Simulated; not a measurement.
Relaxation of [WF4(OH)]+ (multiplicity 3). Method: PBE0/def2-TZVP with def2 ECPs, unrestricted.

Input:
```yaml
crystal:
  periodic: [false, false, false]
  atoms:
    - { symbol: W, position_ang: [-0.1323, -0.3293, -0.0135] }
    - { symbol: F, position_ang: [1.4094, -1.1938, -0.3281] }
    - { symbol: F, position_ang: [-0.7244, -0.1414, 1.7189] }
    - { symbol: F, position_ang: [-1.2278, 0.1551, -1.4161] }
    - { symbol: F, position_ang: [-0.984, -1.927, -0.036] }
    - { symbol: O, position_ang: [0.6037, 1.2945, 0.0243] }
    - { symbol: H, position_ang: [1.0555, 2.1419, 0.0504] }
basis:
  gaussian: { orbitals: def2-TZVP }
hamiltonian:
  xc: pbe0
total_charge: 1
magnetization:
  spin_polarized: true
  initial_magnetization: 2
relax:
  f_tol: 0.004
  max_steps: 150
  escape_saddle: false
```

Output:

```
[...]
these checks for a lower state are left out or cut short: starts, cluster_reference, orbital_swaps, neighbouring_geometries, increment
integrals: 0.12 GiB planned
1219 factors; their error is unknown
mean field: 1.39 GiB planned
mean field -14743.95501339 eV, -541.8303529304 hartree, gradient 2.4e-5 eV, S^2 2.005194; 0 other end points of the search recorded, 0 dependent functions left out
the calculation of the forces begins
reference -14743.95504223 eV, -541.8303539904 hartree; 30, 28 occupied and 171, 173 virtual orbitals, 1219 factors
relax step  10: F+E_penalty+E_count = -14743.95501339 eV  Δ(F+E_penalty+E_count) = -2.584e-2 eV  max|allowed force component| = 4.251e-1 eV/Å  Δτ_max = 0.0893 Å  (77 SCF iters, accepted)
these checks for a lower state are left out or cut short: starts, cluster_reference, orbital_swaps, neighbouring_geometries, increment
integrals: 0.12 GiB planned
1219 factors; their error is unknown
mean field: 1.39 GiB planned
mean field evaluation 192: about -14743.9566 eV, gradient 2.4e-3 eV
mean field -14743.95664959 eV, -541.8304130597 hartree, gradient 3.2e-5 eV, S^2 2.005124; 0 other end points of the search recorded, 0 dependent functions left out
the calculation of the forces begins
reference -14743.95667840 eV, -541.8304141184 hartree; 30, 28 occupied and 171, 173 virtual orbitals, 1219 factors
relax step  11: F+E_penalty+E_count = -14743.95664959 eV  Δ(F+E_penalty+E_count) = -1.636e-3 eV  max|allowed force component| = 2.617e-1 eV/Å  Δτ_max = 0.1046 Å  (77 SCF iters, accepted)
these checks for a lower state are left out or cut short: starts, cluster_reference, orbital_swaps, neighbouring_geometries, increment
integrals: 0.12 GiB planned
1219 factors; their error is unknown
mean field: 1.39 GiB planned
mean field -14743.96657340 eV, -541.8307777529 hartree, gradient 1.2e-5 eV, S^2 2.005125; 0 other end points of the search recorded, 0 dependent functions left out
the calculation of the forces begins
reference -14743.96660218 eV, -541.8307788108 hartree; 30, 28 occupied and 171, 173 virtual orbitals, 1219 factors
relax step  12: F+E_penalty+E_count = -14743.96657340 eV  Δ(F+E_penalty+E_count) = -9.924e-3 eV  max|allowed force component| = 6.981e-2 eV/Å  Δτ_max = 0.0453 Å  (73 SCF iters, accepted)
these checks for a lower state are left out or cut short: starts, cluster_reference, orbital_swaps, neighbouring_geometries, increment
integrals: 0.12 GiB planned
1219 factors; their error is unknown
mean field: 1.39 GiB planned
mean field -14743.96722879 eV, -541.8308018383 hartree, gradient 7.2e-6 eV, S^2 2.005121; 0 other end points of the search recorded, 0 dependent functions left out
the calculation of the forces begins
reference -14743.96725760 eV, -541.8308028968 hartree; 30, 28 occupied and 171, 173 virtual orbitals, 1219 factors
relax step  13: F+E_penalty+E_count = -14743.96722879 eV  Δ(F+E_penalty+E_count) = -6.554e-4 eV  max|allowed force component| = 1.547e-2 eV/Å  Δτ_max = 0.0133 Å  (80 SCF iters, accepted)
these checks for a lower state are left out or cut short: starts, cluster_reference, orbital_swaps, neighbouring_geometries, increment
integrals: 0.12 GiB planned
1219 factors; their error is unknown
mean field: 1.39 GiB planned
mean field evaluation 224: about -14743.9677 eV, gradient 5.4e-5 eV
mean field -14743.96765938 eV, -541.8308176619 hartree, gradient 2.4e-5 eV, S^2 2.005125; 0 other end points of the search recorded, 0 dependent functions left out
the calculation of the forces begins
reference -14743.96768820 eV, -541.8308187211 hartree; 30, 28 occupied and 171, 173 virtual orbitals, 1219 factors
relax step  14: F+E_penalty+E_count = -14743.96765938 eV  Δ(F+E_penalty+E_count) = -4.306e-4 eV  max|allowed force component| = 2.111e-2 eV/Å  Δτ_max = 0.0178 Å  (81 SCF iters, accepted)
these checks for a lower state are left out or cut short: starts, cluster_reference, orbital_swaps, neighbouring_geometries, increment
integrals: 0.12 GiB planned
1219 factors; their error is unknown
mean field: 1.39 GiB planned
mean field -14743.96785690 eV, -541.8308249206 hartree, gradient 6.8e-6 eV, S^2 2.005135; 0 other end points of the search recorded, 0 dependent functions left out
the calculation of the forces begins
reference -14743.96788573 eV, -541.8308259802 hartree; 30, 28 occupied and 171, 173 virtual orbitals, 1219 factors
relax step  15: F+E_penalty+E_count = -14743.96785690 eV  Δ(F+E_penalty+E_count) = -1.975e-4 eV  max|allowed force component| = 3.050e-2 eV/Å  Δτ_max = 0.0163 Å  (80 SCF iters, accepted)
these checks for a lower state are left out or cut short: starts, cluster_reference, orbital_swaps, neighbouring_geometries, increment
integrals: 0.12 GiB planned
1219 factors; their error is unknown
mean field: 1.39 GiB planned
mean field -14743.96796904 eV, -541.8308290418 hartree, gradient 1.1e-5 eV, S^2 2.005146; 0 other end points of the search recorded, 0 dependent functions left out
the calculation of the forces begins
reference -14743.96799788 eV, -541.8308301018 hartree; 30, 28 occupied and 171, 173 virtual orbitals, 1219 factors
relax step  16: F+E_penalty+E_count = -14743.96796904 eV  Δ(F+E_penalty+E_count) = -1.121e-4 eV  max|allowed force component| = 4.861e-2 eV/Å  Δτ_max = 0.0199 Å  (78 SCF iters, accepted)
these checks for a lower state are left out or cut short: starts, cluster_reference, orbital_swaps, neighbouring_geometries, increment
integrals: 0.12 GiB planned
1219 factors; their error is unknown
mean field: 1.39 GiB planned
mean field -14743.96800812 eV, -541.8308304779 hartree, gradient 2.5e-5 eV, S^2 2.005147; 0 other end points of the search recorded, 0 dependent functions left out
the calculation of the forces begins
reference -14743.96803696 eV, -541.8308315378 hartree; 30, 28 occupied and 171, 173 virtual orbitals, 1219 factors
relax step  17: F+E_penalty+E_count = -14743.96800812 eV  Δ(F+E_penalty+E_count) = -3.908e-5 eV  max|allowed force component| = 3.558e-2 eV/Å  Δτ_max = 0.0037 Å  (70 SCF iters, accepted)
these checks for a lower state are left out or cut short: starts, cluster_reference, orbital_swaps, neighbouring_geometries, increment
integrals: 0.12 GiB planned
1219 factors; their error is unknown
mean field: 1.39 GiB planned
mean field evaluation 256: about -14743.9057 eV, gradient 3.9e-4 eV
mean field -14743.96802944 eV, -541.8308312613 hartree, gradient 2.3e-5 eV, S^2 2.005146; 0 other end points of the search recorded, 0 dependent functions left out
the calculation of the forces begins
reference -14743.96805827 eV, -541.8308323211 hartree; 30, 28 occupied and 171, 173 virtual orbitals, 1219 factors
relax step  18: F+E_penalty+E_count = -14743.96802944 eV  Δ(F+E_penalty+E_count) = -2.132e-5 eV  max|allowed force component| = 8.203e-3 eV/Å  Δτ_max = 0.0018 Å  (72 SCF iters, accepted)
these checks for a lower state are left out or cut short: starts, cluster_reference, orbital_swaps, neighbouring_geometries, increment
integrals: 0.12 GiB planned
1219 factors; their error is unknown
mean field: 1.39 GiB planned
mean field -14743.96803219 eV, -541.8308313625 hartree, gradient 1.9e-5 eV, S^2 2.005146; 0 other end points of the search recorded, 0 dependent functions left out
the calculation of the forces begins
reference -14743.96806103 eV, -541.8308324223 hartree; 30, 28 occupied and 171, 173 virtual orbitals, 1219 factors
relax step  19: F+E_penalty+E_count = -14743.96803219 eV  Δ(F+E_penalty+E_count) = -2.755e-6 eV  max|allowed force component| = 2.261e-3 eV/Å  Δτ_max = 0.0012 Å  (78 SCF iters, accepted)
integrals: 0.12 GiB planned
1219 factors; their error is unknown
mean field: 1.39 GiB planned
mean field evaluation 288: about -14743.9680 eV, gradient 1.3e-2 eV
mean field -14743.96803219 eV, -541.8308313625 hartree, gradient 3.1e-5 eV, S^2 2.005146; 5 other end points of the search recorded, 0 dependent functions left out
the calculation of the forces begins
reference -14743.96806103 eV, -541.8308324223 hartree; 30, 28 occupied and 171, 173 virtual orbitals, 1219 factors
Total energy: -14743.96806103 eV, -541.8308324223 hartree
Atom 0 at    -0.291791    -0.534956    -0.086370 Å, force    -0.000927    -0.002260    -0.000669 eV/Å
Atom 1 at     1.452026    -0.979960    -0.144834 Å, force     0.000297     0.000768     0.000049 eV/Å
Atom 2 at    -0.625866     0.187871     1.549434 Å, force     0.000257     0.000642     0.000599 eV/Å
Atom 3 at    -1.478721     0.124606    -1.256651 Å, force     0.000379     0.001134    -0.000203 eV/Å
Atom 4 at    -0.873806    -2.245194    -0.182294 Å, force     0.000062    -0.000175     0.000245 eV/Å
Atom 5 at     0.477595     1.578676    -0.125516 Å, force     0.000196    -0.000321     0.000104 eV/Å
Atom 6 at     1.340663     1.868957     0.246130 Å, force    -0.000264     0.000211    -0.000124 eV/Å
Dipole moment:     0.548084     0.640138     0.026652 e Å
```

Vibrations at the relaxed geometry, end of the output:

```
the calculation of the forces begins
reference -14743.96806658 eV, -541.8308326264 hartree; 30, 28 occupied and 171, 173 virtual orbitals, 1219 factors
Total energy: -14743.96808702 eV, -541.8308333774 hartree
Atom 0 at    -0.291791    -0.534956    -0.086370 Å, force    -0.001287    -0.002918    -0.000655 eV/Å
Atom 1 at     1.452026    -0.979960    -0.144834 Å, force     0.000277     0.000839     0.000088 eV/Å
Atom 2 at    -0.625866     0.187871     1.549434 Å, force     0.000353     0.000859     0.000547 eV/Å
Atom 3 at    -1.478721     0.124606    -1.256651 Å, force     0.000490     0.001357    -0.000125 eV/Å
Atom 4 at    -0.873806    -2.245194    -0.182294 Å, force     0.000211    -0.000184     0.000172 eV/Å
Atom 5 at     0.477595     1.578676    -0.125516 Å, force     0.000229    -0.000203     0.000127 eV/Å
Atom 6 at     1.340663     1.868957     0.246130 Å, force    -0.000273     0.000250    -0.000154 eV/Å
Dipole moment:     0.548082     0.640135     0.026651 e Å
Vibrations: 85.85 108.86 167.47 179.64 186.36 221.83 228.47 248.58 334.65 583.49 750.29 767.92 780.03 797.85 3627.47 cm⁻¹, zero-point energy 0.562191 eV
```

Outcome: the intended bonds are there, in a shape that is five-coordinate with largest angles of 176° and 135°, trans F/O; minimum. Spin–orbit coupling is left out, which matters for heavy atoms. At this level the state lies 74.4 kcal/mol above the end found at multiplicity 1. <S²> = 2.01. Bonds are judged by distance (1.2 times the sum of covalent radii, 1.32 for bridging hydrogen, 1.5 where pieces are held stiffly; atoms across a flat four-ring of two O, N, S or halogen bridges, and doubly bridged s-block atoms, are not joined).
